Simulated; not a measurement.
Reactions of C7H12 (`C#CCCCCC`).

Program: an electronic-structure code. Geometries: PBE0-D4/def2-TZVP. ΔE: electronic, gas phase. CCSD(T)/CBS is the MP2 limit (def2-TZVPP, def2-QZVPP) plus CCSD(T) − MP2 in def2-TZVPP, frozen cores. This one scheme is used for every species. DFT in def2-TZVPP. B3LYP here is the variant with VWN-RPA as its local correlation; programs differ in this. def2 core potentials past Kr. For Br, In outer-core shells are correlated without core-valence functions, which leaves a few kJ/mol of doubt a bond. Scalar relativity is left out up to krypton. One conformer a species, not always the lowest.

```tsv
reaction	B3LYP-D4 (eV)
`C#CCCCCC` → `CCC1C=CCC1`	-1.23
`C#CCCCCC` + HCl → `CCCCCCl` + `C#C`	0.40
`C#CCCCCC` + H₂ → `C#CCCCC` + CH₄	-0.75
`C#CCCCCC` + CH₃OH → `CCCO` + `C#CCCC`	-0.13
`C#CCCCCC` + CH₄ → `C#CCCCC` + `CC`	0.07
`C#CCCCCC` + H₂S → `CCCCCS` + `C#C`	0.36
`C#CCCCCC` + `[OH][In]([OH])[Br]` → `C[O][In]([OH])[Br]` + `C#CCCCC`	0.56
`C#CCCCCC` + `CCCCC` → `CCCCCCCCC` + `C#CC`	0.10
`C#CCCCCC` + H₂ → `C#CCCC` + `CC`	-0.67
`C#CCCCCC` + `C=C=N` → `C#CN=C=C` + `CCCCC`	0.37
```

Q: Give the CCSD(T)/CBS values in the same order. (Best estimate.)

A: Computed: -1.27, 0.38, -0.71, -0.12, 0.09, 0.32, 0.64, 0.10, -0.60, 0.53 eV.

Largest T1 diagnostic: 0.015, for `C#CN=C=C`.

Wall-clock times of runs on species here: PBE0-D4/def2-TZVP vibrational analysis (13 runs), 0.15 s to 2.6 min each. They ran on 2 to 4 threads of various AMD EPYC, Arm Neoverse and Intel Xeon processors (where recorded), plus one NVIDIA H100 GPU for one of the runs. Some shared hosts and GPUs; development build.
